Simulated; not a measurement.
**Cost against result**

Saddle point of C6H17NZn, closed shell (C₄H₁₀Zn ([CH3][CH2][Zn][CH2][CH3]) + C₂H₇N (CNC) → C₄H₁₁NZn ([CH3][CH2][Zn][N]([CH3])[CH3]) + C₂H₆ (CC); bonds formed: C2–H6; dative contacts that become bonds: Zn1–N7; bonds broken: Zn1–C2, H6–N7), PBE0-D4/def2-TZVP structure:

Zn1  (-0.202, -0.309, 0.662)
C2  (0.292, 1.518, -0.643)
C3  (-0.740, 1.629, -1.763)
C4  (-1.666, -0.424, 1.963)
C5  (-2.373, 0.903, 2.225)
H6  (0.948, 0.232, -0.709)
N7  (1.311, -1.006, -0.475)
C8  (2.619, -1.105, 0.125)
C9  (1.069, -2.018, -1.475)
H10  (1.224, 2.020, -0.930)
H11  (-0.047, 2.086, 0.237)
H12  (-0.417, 1.082, -2.654)
H13  (-1.708, 1.206, -1.470)
H14  (-0.932, 2.662, -2.074)
H15  (-2.380, -1.170, 1.597)
H16  (-1.265, -0.835, 2.896)
H17  (-3.192, 0.796, 2.945)
H18  (-2.803, 1.324, 1.312)
H19  (-1.690, 1.655, 2.628)
H20  (2.801, -0.237, 0.769)
H21  (2.738, -2.007, 0.741)
H22  (3.410, -1.123, -0.639)
H23  (0.113, -1.836, -1.974)
H24  (1.854, -2.015, -2.245)
H25  (1.034, -3.031, -1.048)
(Å)

Barriers are electronic and count from the start structure reached by relaxing down the imaginary mode.

Program: an electronic-structure code. Basis: as named in each row. Cores are frozen in the correlated methods. The 3s and 3p shells of Cu and Zn are frozen; filled d shells are correlated. B3LYP uses VWN-RPA correlation. Extrapolation: Hartree–Fock as exp(−7.88 √X), correlation as X^−2.97.

Times are rough, for one single point on 11 threads of a shared host (AMD EPYC 7R13), with one NVIDIA H100 (or a share of it) where marked.

The estimate by CCSD(T) at an estimated basis limit (MP2 extrapolated from triple and quadruple zeta, plus CCSD(T) − MP2 in triple zeta) is 36.49 kcal/mol.

| method | basis | time (s) | barrier (kcal/mol) | method less estimate |
| --- | --- | --- | --- | --- |
| SPW92 | def2-SVP | under 1 | 24.61 | -11.88 |
| B3LYP-D4 | 6-31G | 1 | 33.58 | -2.91 |
| PBE-D4 | def2-SVP | 1 | 28.62 | -7.87 |
| PBE0-D4 | def2-SVP | 2 | 31.96 | -4.53 |
| PBE-D4 | def2-TZVPP | 2 (H100) | 30.53 | -5.96 |
| B3LYP-D4 | def2-TZVPP | 2 (H100) | 35.62 | -0.88 |
| BHLYP-D4 | def2-TZVPP | 2 (H100) | 39.21 | 2.72 |
| r2SCAN0-D4 | def2-TZVPP | 2 (H100) | 34.66 | -1.84 |
| BLYP-D4 | def2-TZVPP | 2 (H100) | 33.45 | -3.04 |
| PBE0-D4 | def2-TZVPP | 2 (H100) | 33.44 | -3.05 |
| r2SCAN-D4 | def2-TZVPP | 2 (H100) | 32.50 | -3.99 |
| CAM-B3LYP-D4 | def2-TZVPP | 3 (H100) | 36.92 | 0.42 |
| wB97M-V | def2-TZVPP | 3 (H100) | 37.18 | 0.68 |
| B2PLYP | def2-TZVPP | 3 (H100) | 36.12 | -0.37 |
| SPW92 | def2-TZVPP | 3 (H100) | 26.69 | -9.80 |
| wB97X-V | def2-TZVPP | 3 (H100) | 37.21 | 0.72 |
| PBE-QIDH | def2-TZVPP | 3 (H100) | 35.25 | -1.24 |
| HF | STO-3G | 4 | 54.17 | 17.68 |
| CCSD(T) | def2-SVP | 4 (H100) | 36.91 | 0.41 |
| RPA on PBE | def2-TZVPP | 4 (H100) | 36.50 | 0.01 |
| B97M-V | def2-TZVPP | 5 (H100) | 35.88 | -0.61 |
| wB97M-V | def2-SVP | 5 | 35.20 | -1.29 |
| PBE-D4 | STO-3G | 6 | 30.07 | -6.43 |
| MP2 | def2-QZVPP | 6 (H100) | 35.13 | -1.36 |
| CCSD(T) | def2-TZVPP | 34 (H100) | 36.46 | -0.04 |

All methods are single points on the PBE0-D4 structures.

No T1 diagnostic of these runs exceeds 0.013.

The step is the kind of exchange with an N–H group that builds nitride films in atomic layer and chemical vapour deposition.

Labels in which every atom is bracketed show which atoms are joined, not bond orders.
